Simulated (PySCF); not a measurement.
## TDDFT excited states: CH12Si4

CH₁₂Si₄.
Z-matrix (Å and degrees, PBE0-D3(BJ)/def2-SVP geometry), rows numbered from 1:
```
Si
C   1  1.8813
Si  2  1.8880  1  114.87
Si  3  2.3542  2  111.72  1   -51.68
Si  4  2.3470  3  111.33  2    85.22
H   1  1.4954  2  111.19  3  -171.09
H   1  1.4958  2  110.55  3   -50.32
H   1  1.4956  2  109.56  3    68.92
H   2  1.1036  1  108.30  3  -121.28
H   2  1.1034  1  109.58  3   122.32
H   3  1.4981  2  109.62  1    68.07
H   3  1.4980  2  110.25  1  -173.48
H   4  1.4988  3  110.21  2   -37.67
H   4  1.4987  3  109.11  2  -156.07
H   5  1.4962  4  108.82  3    54.75
H   5  1.4960  4  110.73  3   174.10
H   5  1.4941  4  111.23  3   -64.81
```

Theory: TDDFT PBE0/def2-SVPD, vertical, gas phase, core orbitals frozen in the response in PySCF 2.14.0, density-fitted response routines.

Q: What does the calculation give for the low-lying excited states?

A: 

```tsv
state	E (eV)	E (hartree)	f	main configurations (H = HOMO, L = LUMO)
S1	6.26	0.2299	0.025	H→L (89%)
S2	6.72	0.2468	0.138	H→L+1 (83%)
S3	6.97	0.2560	0.013	H-1→L (67%), H→L+3 (23%)
S4	7.01	0.2576	0.011	H→L+3 (58%), H-1→L (20%)
S5	7.07	0.2596	0.087	H→L+2 (86%)
S6	7.27	0.2670	0.030	H→L+4 (68%), H-2→L (17%)
S7	7.31	0.2688	0.0002	H-2→L (58%), H→L+5 (18%), H→L+4 (13%)
S8	7.35	0.2701	0.022	H→L+5 (40%), H-1→L+1 (24%), H-2→L (18%)
S9	7.39	0.2714	0.080	H-1→L+1 (53%), H→L+5 (27%)
S10	7.64	0.2809	0.089	H-2→L+1 (41%), H-3→L (27%), H-1→L+3 (12%)
```

Triplets (Tamm–Dancoff): T1 5.57 eV, H→L (83%), H→L+1 (11%); T2 5.88 eV, H→L+1 (73%), H→L (9%); T3 6.23 eV, H-1→L (61%), H→L+3 (9%); T4 6.31 eV, H→L+3 (68%), H-1→L (10%).

The lowest singlet lies at 6.26 eV (198 nm, vacuum ultraviolet) and is weak; its leading configuration is HOMO→LUMO (89%). The most intense listed level is S2 at 6.72 eV (185 nm, f = 0.138), 0.46 eV above S1. Löwdin shares by element: HOMO silicon 72% or more, hydrogen 6% or more (atoms not listed hold the other 22%); LUMO silicon 58% (atoms not listed hold the other 42%). The listed states span 1.39 eV, and the widest gap between neighbours is 0.46 eV (S1 to S2). Orbital energies (eV): HOMO-3 -9.24, HOMO-2 -8.83, HOMO-1 -8.51, HOMO -7.82, LUMO -0.42, LUMO+1 -0.06, LUMO+2 0.30. Weighted by f, the mean energy of these states is 7.10 eV. No computed singlet lies in the visible range (380 to 750 nm); the lowest, at 198 nm, stands 2.99 eV above its violet end (3.26 eV). All these states lie below the vertical ionisation energy of 9.51 eV (ΔSCF). Only the lowest 10 singlets were computed, as vertical energies without vibronic structure.

One conformer stands for the species.

Timing: the TDDFT PBE0/def2-SVPD run behind this (17 atoms in its input) took 8.7 min on one thread of Intel Xeon at 2.5 GHz, with a peak memory of 0.88 GiB. The host was shared, so the time is rough.
